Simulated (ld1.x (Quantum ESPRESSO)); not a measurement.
**Pseudopotential generation for Nd (Z = 60): ultrasoft, PBE, fully relativistic.**

Nd, ultrasoft, made with ld1.x (Quantum ESPRESSO) 7.5 (PBE, fully relativistic). Core [Kr] 4d10, reference 4f3 5s2 5p6 5d0 6s0 6p0 (charge +3). Waves: 5s (bound): rcut 1.80, rcutus 1.95 bohr; 6s (bound, empty): rcut 1.80, rcutus 1.95 bohr; 5p (bound): rcut 2.05, rcutus 2.15 bohr; 6p (bound, empty): rcut 2.05, rcutus 2.15 bohr; 5d (bound, empty): rcut 2.45, rcutus 3.05 bohr; 5d channel at 0.75 Ry: rcut 2.45, rcutus 3.05 bohr; 4f (bound): rcut 0.90, rcutus 1.15 bohr; 4f channel at -0.75 Ry: rcut 0.90, rcutus 1.15 bohr. Local part: all-electron potential smoothed inside 1.55 bohr (lloc = -1). Core correction: none. Augmentation charge: PSQ, radius 1.00 bohr.

Open shells are filled in proportion to 2j + 1 (rel_dist='average').

All-electron outer shells of the reference configuration (PBE, scalar-relativistic, ld1.x):

```json
{"shell": "4p", "level (eV)": "-256.75", "outermost node (bohr)": "0.32", "outermost maximum (bohr)": "0.59"}
{"shell": "4d", "level (eV)": "-147.16", "outermost node (bohr)": "0.29", "outermost maximum (bohr)": "0.62"}
{"shell": "5s", "level (eV)": "-67.44", "outermost node (bohr)": "0.72", "outermost maximum (bohr)": "1.31"}
{"shell": "5p", "level (eV)": "-48.05", "outermost node (bohr)": "0.77", "outermost maximum (bohr)": "1.46"}
{"shell": "4f", "level (eV)": "-30.78", "outermost node (bohr)": "–", "outermost maximum (bohr)": "0.65"}
{"shell": "5d", "level (eV)": "-24.12", "outermost node (bohr)": "0.87", "outermost maximum (bohr)": "1.93"}
{"shell": "6s", "level (eV)": "-21.33", "outermost node (bohr)": "1.69", "outermost maximum (bohr)": "3.06"}
{"shell": "6p", "level (eV)": "-16.48", "outermost node (bohr)": "1.94", "outermost maximum (bohr)": "3.55"}
```

**Question.** Does the generator finish with these settings?

**Answer.** No. ld1.x (Quantum ESPRESSO) 7.5 stopped with "chargeps: negative rho": the spherical valence density built from the smooth waves and the augmentation charge turned negative at some radius.

Cost: the calculation behind this lasted 0.21 s of wall time on one thread (processor not recorded).
